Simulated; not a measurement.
The numbers below are computed, except where a source is named.
Question: Species: Pu33+. Configuration: [Kr] 4d10 4f14 5s1. Code: a radial shooting solver on a logarithmic mesh with Libxc functionals. Model: scalar-relativistic Kohn-Sham, PBEsol, spin-polarised, spherical densities, finite nucleus; open shells are filled with parallel spins first (spin-orbit coupling, left out, can overturn this in heavy ions); Fermi nuclear charge, rms radius 5.8948 fm. Some entries of the table are withheld. Estimate them.

orbital,occ.,eigenvalue (eV),<r^2> (bohr^2)
1s up,1,-123167.9,0.0002465
1s down,1,-123167.4,0.0002465
2s up,1,-24042.66,0.003668
2s down,1,-24042.35,0.003668
2p up,3,-20019.11,0.003314
2p down,3,-20018.83,0.003314
3s up,1,-6841.094,0.02343
3s down,1,-6840.803,0.02343
3p up,3,-5728.072,0.02529
3p down,3,-5727.781,0.02529
3d up,5,-4794.011,0.02106
3d down,5,-4793.725,0.02105
4s up,1,-2461.772,0.1059
4s down,1,-2461.232,0.1059
4p up,3,-2093.511,0.1230
4p down,3,-2092.843,0.1229
4d up,5,-1735.063,0.1313
4d down,5,-1734.259,0.1310
4f up,7,(1),(2)
4f down,7,(3),(4)
5s up,1,-1200.001,0.3791
5s down,0,-1196.451,0.3789
5p up,0,-1061.989,0.4437
5p down,0,-1058.404,0.4438
6s up,0,-720.1868,1.009
6s down,0,-717.0906,1.009

Answer: 
(1) 4f up eigenvalue (eV): -1362.443
(2) 4f up <r^2> (bohr^2): 0.1228
(3) 4f down eigenvalue (eV): -1361.625
(4) 4f down <r^2> (bohr^2): 0.1225

Run time: the calculation behind this needed 0.31 s of wall time on one thread of Arm Neoverse N1. The host was shared, so the time is rough.
